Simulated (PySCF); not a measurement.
Intended: AlCl, singlet, at a GFN2-xTB geometry (such geometries of metal compounds can be far from the true shape), HF/aug-cc-pVDZ (PySCF).

The PySCF input:
```python
from pyscf import gto, scf

mol = gto.Mole()
mol.atom = '''
Al   -0.00000000   -0.00000000   -1.15413952
Cl    0,00000000    0.00000000    0.88257728
'''
mol.basis = 'aug-cc-pvdz'
mol.verbose = 4
mol.build()

mf = scf.RHF(mol)
mf.kernel()
```

The log (banner, timings and long lists left out):

```
PySCF version 2.14.0

[INPUT] verbose = 4
[INPUT] num. atoms = 2
[INPUT] num. electrons = 30
[INPUT] charge = 0
[INPUT] spin (= nelec alpha-beta = 2S) = 0
[INPUT] symmetry False subgroup None
[INPUT] Mole.unit = angstrom
[INPUT] Symbol           X                Y                Z      unit          X                Y                Z       unit  Magmom
[INPUT]  1 Al     0.000000000000   0.000000000000  -1.154139520000 AA    0.000000000000   0.000000000000  -2.181007602337 Bohr   0.0
[INPUT]  2 Cl     0.000000000000   0.000000000000   0.000000000000 AA    0.000000000000   0.000000000000   0.000000000000 Bohr   0.0

nuclear repulsion = 101.329312086393
number of shells = 16
number of NR pGTOs = 100
number of NR cGTOs = 54
basis = aug-cc-pvdz
ecp = {}

******** <class 'pyscf.scf.hf.RHF'> ********
method = RHF
initial guess = minao
damping factor = 0
level_shift factor = 0
DIIS = <class 'pyscf.scf.diis.CDIIS'>
diis_start_cycle = 1
diis_space = 8
diis_damp = 0
SCF conv_tol = 1e-09
SCF conv_tol_grad = None
SCF max_cycles = 50
direct_scf = True
direct_scf_tol = 1e-13
Set gradient conv threshold to 3.16228e-05
Initial guess from minao.
init E= -703.223818131667
  HOMO = -0.141968508440335  LUMO = 0.0251775613824739  gap/eV = 4.54828
cycle= 1 E= -699.966184683351  delta_E= 3.26  |g|= 0.233  |ddm|= 2.29
  HOMO = -0.27095247777876  LUMO = 0.0274039245686421  gap/eV = 8.11869
cycle= 2 E= -699.982932044902  delta_E= -0.0167  |g|= 0.0631  |ddm|= 0.599
  HOMO = -0.256162215170806  LUMO = 0.0293439280468449  gap/eV = 7.76902
cycle= 3 E= -699.984350352821  delta_E= -0.00142  |g|= 0.0182  |ddm|= 0.144
  HOMO = -0.258484779216969  LUMO = 0.0290833937633316  gap/eV = 7.82513
cycle= 4 E= -699.984539583177  delta_E= -0.000189  |g|= 0.00363  |ddm|= 0.0776
  HOMO = -0.258149775095698  LUMO = 0.029108496162067  gap/eV = 7.81670
cycle= 5 E= -699.984549926465  delta_E= -1.03e-05  |g|= 0.000679  |ddm|= 0.0272
  HOMO = -0.258148231377027  LUMO = 0.0291081822667882  gap/eV = 7.81665
cycle= 6 E= -699.984550251305  delta_E= -3.25e-07  |g|= 0.000146  |ddm|= 0.00537
  HOMO = -0.258113497850334  LUMO = 0.0291112750615215  gap/eV = 7.81578
cycle= 7 E= -699.984550270274  delta_E= -1.9e-08  |g|= 2.79e-05  |ddm|= 0.001
  HOMO = -0.258110721339735  LUMO = 0.0291111619049949  gap/eV = 7.81571
cycle= 8 E= -699.984550271234  delta_E= -9.6e-10  |g|= 4.39e-06  |ddm|= 0.000167
  HOMO = -0.258110754371997  LUMO = 0.0291111022952877  gap/eV = 7.81570
Extra cycle  E= -699.984550271258  delta_E= -2.44e-11  |g|= 1.71e-06  |ddm|= 2.72e-05
converged SCF energy = -699.984550271258
```

### Question
What went wrong, and how is it mended?

### Answer
A coordinate of atom 2 has a decimal comma. The run ends without an error, but with the wrong result: -699.98455 Eh against -701.48257 Eh for the correct input (940.0 kcal/mol). Signs: nuclear repulsion 101.33 Eh in place of 57.42 Eh. Mend: use a decimal point.
```diff
-Cl    0,00000000    0.00000000    0.88257728
+    Cl    0.00000000    0.00000000    0.88257728
 '''
```
